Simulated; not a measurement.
Input (PBE/def2-TZVPD):

Input:
```yaml
crystal:
  periodic: [false, false, false]
  atoms:
    - {symbol: Te, position_ang: [0.01908105, 0.00367800, 0.38463732]}
    - {symbol: I, position_ang: [1.41345611, -2.54479339, -0.23495626]}
    - {symbol: I, position_ang: [-1.43217714, 2.54118478, -0.14242375]}
basis:
  gaussian:
    orbitals: def2-TZVPD
hamiltonian:
  xc: {name: PBE}
total_charge: -1
magnetization: {spin_polarized: true, initial_magnetization: 1}
output: {forces: true}
```

End of the output:

```
mean field evaluation 2: about -23496.6748 eV, gradient 2.1e1 eV
mean field evaluation 4: about -23498.9470 eV, gradient 1.1e0 eV
mean field evaluation 8: about -23498.9522 eV, gradient 4.6e-2 eV
mean field evaluation 16: about -23498.9348 eV, gradient 1.1e-4 eV
mean field evaluation 32: about -23496.8106 eV, gradient 1.2e-2 eV
mean field evaluation 64: about -23498.9048 eV, gradient 5.7e-1 eV
mean field evaluation 96: about -23498.9224 eV, gradient 1.2e0 eV
mean field -23498.93478362 eV, -863.5699251481 hartree, gradient 9.1e-6 eV, S^2 0.752204; 11 other end points of the search recorded, 0 dependent functions left out
the calculation of the forces begins
reference -23498.93484776 eV, -863.5699275050 hartree; 38, 37 occupied and 139, 140 virtual orbitals, 1277 factors
Total energy: -23498.93484776 eV, -863.5699275050 hartree
Atom 0 at     0.019081     0.003678     0.384637 Å, force    -0.003031    -0.000584    -0.061102 eV/Å
Atom 1 at     1.413456    -2.544793    -0.234956 Å, force    -0.056592     0.104147     0.032441 eV/Å
Atom 2 at    -1.432177     2.541185    -0.142424 Å, force     0.059623    -0.103562     0.028662 eV/Å
Dipole moment:     0.003331     0.000642     0.067147 e Å
```
